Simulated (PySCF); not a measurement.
**Ions at one geometry of [Bi(MeCN)]3+**

PySCF 2.14.0, RKS PBE0, Bi def2-SVP with ECP60, N def2-SVP, C def2-SVP, H def2-SVP; non-relativistic Hamiltonian with scalar-relativistic core potentials where named; density fitting; no spin-orbit coupling; singlets restricted, open shells unrestricted. The geometry is relaxed for charge +3, singlet, vacuum:

```xyz
7

Bi    0.0000    0.0000   -0.3753
N     0.0000    0.0000    1.7222
C    -0.0001    0.0000    2.9185
C    -0.0001    0.0000    4.3038
H    -1.0553    0.0000    4.6957
H     0.5275   -0.9138    4.6957
H     0.5275    0.9138    4.6957
```

Energies count from the relaxed state; an electron taken off or put on is at rest in vacuum. Charges and spins are Mulliken's.

```csv
state,energy (eV),spin squared,charge on Bi1 (e),spin on Bi1 (e),dipole about the centre of mass (D)
"charge +3, singlet, vacuum",0.00,0.00,2.23,0.00,12.48
"charge +4, doublet, vacuum",27.59,0.78,2.54,0.00,23.80
```

Q: What does the state charge +2, doublet, vacuum give?

A: energy (eV) -19.34, spin squared 0.75, charge on Bi1 (e) 1.52, spin on Bi1 (e) 0.97, dipole about the centre of mass (D) 9.42.

With an electron taken off (doublet) the charges change, summed by element, by Bi +0.31 e, N +0.15 e, C +0.22 e, H +0.32 e. The vertical ionisation energy is 27.59 eV, against −ε(HOMO) = 25.46 eV of the relaxed state. The level lies 2.1 eV too high, as is usual for semilocal functionals and global hybrids, which keep a self-interaction error.

With an electron put on (doublet) the charges change, summed by element, by Bi -0.71 e, N +0.02 e, C -0.14 e, H -0.18 e. The vertical electron affinity is 19.34 eV, against −ε(LUMO) = 21.44 eV of the relaxed state.

Open shells may have lower solutions than those found.

Time and hardware: 5 timed runs behind this (inputs of 7 atoms) took 2.5 to 49 s of wall time each (median 12 s), on 2 threads of Intel Xeon Platinum 8488C (Sapphire Rapids). The hosts were shared, so the times are rough.
